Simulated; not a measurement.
Reactions of BFH₆OSi₂, SMILES `OB(F)[SiH2][SiH3]`.

Computed with an electronic-structure code on PBE0-D4/def2-TZVP structures; ΔE is electronic, products minus reactants. CBS: MP2 limit from def2 TZ/QZ plus the TZ coupled-cluster correction, frozen cores. This one scheme is used for every species. For Br, Ga, Ge outer-core shells are correlated without core-valence functions, which leaves a few kJ/mol of doubt a bond. Scalar relativity is left out up to krypton. One conformer a species, not always the lowest.

```tsv
reaction	CCSD(T)/CBS(def2) (eV)
`OB(F)[SiH2][SiH3]` + ethane → `CC[SiH2][SiH3]` + `OBF`	-0.09
`OB(F)[SiH2][SiH3]` + `[GeH3][SiH2][GeH3]` → `[SiH3][SiH2][GeH2][SiH2][GeH3]` + `OBF`	-0.56
`OB(F)[SiH2][SiH3]` + `BNC=C` → `BN(C=C)[SiH2][SiH3]` + `OBF`	-0.51
`OB(F)[SiH2][SiH3]` + H₂S → `[SiH3][SiH2]S` + `OBF`	-0.76
`OB(F)[SiH2][SiH3]` + dimethylamine → `CN(C)B(O)F` + disilane	?
`OB(F)[SiH2][SiH3]` + HBr → `OB(F)[SiH2]Br` + SiH₄	?
`OB(F)[SiH2][SiH3]` + `[OH][Ga]([OH])[Cl]` → `[OH][Ga]([Cl])[O][SiH3]` + `OB(F)[SiH3]`	-0.92
`OB(F)[SiH2][SiH3]` + H₂ → `OB(F)[SiH3]` + SiH₄	-0.11
`OB(F)[SiH2][SiH3]` + H₂S → `FB(S)[SiH2][SiH3]` + H₂O	0.66
`OB(F)[SiH2][SiH3]` + `[OH][Ge][O][SiH3]` → `[SiH3][O][Ge][O][SiH3]` + `OB(F)[SiH3]`	?
```

**Question.** Fill in the missing values. (Best estimate.)

**Answer.** The calculation gave: `OB(F)[SiH2][SiH3]` + dimethylamine → `CN(C)B(O)F` + disilane: -1.23 eV; `OB(F)[SiH2][SiH3]` + HBr → `OB(F)[SiH2]Br` + SiH₄: -0.95 eV; `OB(F)[SiH2][SiH3]` + `[OH][Ge][O][SiH3]` → `[SiH3][O][Ge][O][SiH3]` + `OB(F)[SiH3]`: -0.92 eV.

Largest T1 diagnostic: 0.015, for `[OH][Ge][O][SiH3]`.

Wall-clock times of runs on species here (2 to 17 atoms): PBE0-D4/def2-TZVP relaxation (24 runs), 0.15 to 89 s each on 2 to 4 threads, plus one NVIDIA H100 GPU for 5 of the runs; PBE0-D4/def2-TZVP vibrational analysis (21 runs), 0.15 s to 3.1 min each on 2 to 4 threads, plus one NVIDIA H100 GPU for 3 of the runs. They ran on various AMD EPYC, Arm Neoverse and Intel Xeon processors (where recorded). Some hosts and some GPUs were shared, and the program was a development build.
